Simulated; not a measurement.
`[AlH2][CH2][GeH3]` + `OC[TeH]` → `[GeH3][O]C[TeH]` + `[CH3][AlH2]`  (ligand exchange at a Ge–C bond)

Program: an electronic-structure code. Geometries: PBE0-D4/def2-TZVP. ΔE: electronic, gas phase. CBS: MP2 limit from def2 TZ/QZ plus the TZ coupled-cluster correction, frozen cores. This one scheme is used for every species. Functionals use def2-TZVPP. def2 core potentials past Kr. For Ge, Te outer-core shells are correlated without core-valence functions, which leaves a few kJ/mol of doubt a bond. Scalar relativity is left out up to krypton. One conformer a species, not always the lowest.

Question: Is it downhill or uphill in electronic energy at CCSD(T)/CBS, and by how much? (Best estimate.)

Answer: the program gave: Downhill: ΔE = -4.6 kcal/mol.

Question: What do these levels give: PBE0-D4, ωB97X-V, ωB97M-V, B2PLYP, r2SCAN, MP2/def2-QZVPP? (Estimate.)

Answer: The calculation gave: PBE0-D4 -3.7, ωB97X-V -6.0, ωB97M-V -5.4, B2PLYP -6.3, r2SCAN -4.9, MP2/def2-QZVPP -5.1 kcal/mol.

Largest T1 diagnostic among the species: 0.012.

In def2-TZVPP, CCSD(T) changes the Hartree–Fock value by +3.1 kcal/mol (the triples alone add +0.3 kcal/mol) and MP2 changes it by +3.0 kcal/mol.

Wall times of runs on species here (7 to 10 atoms): PBE0-D4/def2-TZVPP single point (4 runs), 1.2 to 2.9 s each on 2 to 4 threads; CCSD(T)/def2-QZVPP single point, 6.2 min on 2 threads. They ran on Arm Neoverse V1 or Intel Xeon 6975P-C (where recorded). Some hosts were shared with other jobs. The program was a development build.
